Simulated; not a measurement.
All-electron atom: Ds in [Rn] 5f14 6d9 7s1 (a chosen configuration; the ground configuration is not known).

Method: scalar-relativistic Kohn-Sham, LDA (Slater exchange, Perdew-Wang correlation), spin-polarised, spherical densities, finite nucleus; open shells are filled with parallel spins first (spin-orbit coupling, left out, can overturn this in heavy ions); Fermi nuclear charge, rms radius 6.05 fm (estimated from 0.836 A^(1/3) + 0.57 fm); computed with a radial shooting solver on a logarithmic mesh with Libxc functionals.

Energy parts (Ry):
part                        energy
total                  -89306.5038
kinetic                116300.8479
electron-nucleus      -236375.5361
Hartree                 32045.1981
exchange-correlation    -1277.0137

Orbitals (lengths in bohr, moments of r in powers of bohr):
| orbital | occ. | eigenvalue (Ry) | <1/r> |
|---|---|---|---|
| 1s up | 1 | -13434.60 | 178.3 |
| 1s down | 1 | -13434.60 | 178.3 |
| 2s up | 1 | -2710.031 | 42.13 |
| 2s down | 1 | -2710.029 | 42.13 |
| 2p up | 3 | -2064.050 | 30.60 |
| 2p down | 3 | -2064.048 | 30.60 |
| 3s up | 1 | -722.1227 | 15.09 |
| 3s down | 1 | -722.1211 | 15.09 |
| 3p up | 3 | -549.3008 | 11.96 |
| 3p down | 3 | -549.2992 | 11.96 |
| 3d up | 5 | -439.9660 | 10.80 |
| 3d down | 5 | -439.9639 | 10.80 |
| 4s up | 1 | -203.5520 | 6.605 |
| 4s down | 1 | -203.5495 | 6.605 |
| 4p up | 3 | -147.5764 | 5.421 |
| 4p down | 3 | -147.5738 | 5.421 |
| 4d up | 5 | -105.9801 | 4.856 |
| 4d down | 5 | -105.9772 | 4.856 |
| 4f up | 7 | -66.73081 | 4.502 |
| 4f down | 7 | -66.72809 | 4.502 |
| 5s up | 1 | -51.43173 | 3.125 |
| 5s down | 1 | -51.42665 | 3.125 |
| 5p up | 3 | -32.85110 | 2.570 |
| 5p down | 3 | -32.84592 | 2.570 |
| 5d up | 5 | -17.84518 | 2.188 |
| 5d down | 5 | -17.83912 | 2.188 |
| 6s up | 1 | -8.71817 | 1.397 |
| 6s down | 1 | -8.69848 | 1.398 |
| 5f up | 7 | -4.10806 | 1.729 |
| 5f down | 7 | -4.09741 | 1.731 |
| 6p up | 3 | -3.91123 | 1.067 |
| 6p down | 3 | -3.87572 | 1.070 |
| 7s up | 1 | -0.63314 | 0.4813 |
| 7s down | 0 | -0.57136 | 0.4761 |
| 6d up | 5 | -0.46285 | 0.6733 |
| 6d down | 4 | -0.40480 | 0.6746 |

The highest occupied level is 6d down at -5.508 eV. The configuration is held as typed, so some empty levels lie below it. Summed over all electrons, <r^2> = 79.38 bohr^2, which gives a Langevin (diamagnetic) susceptibility term of -62.9 x 10^-6 cm^3/mol. The spin density at the nucleus is 1219 e/bohr^3 (1s 3, 2s -1, 3s 1, 4s 1, 5s -0, 6s -30, 7s 1245). The electron density at the nucleus is 3.346e+07 e/bohr^3 (large components only).

Run time: the run behind this needed 0.47 s on one thread (processor not recorded).
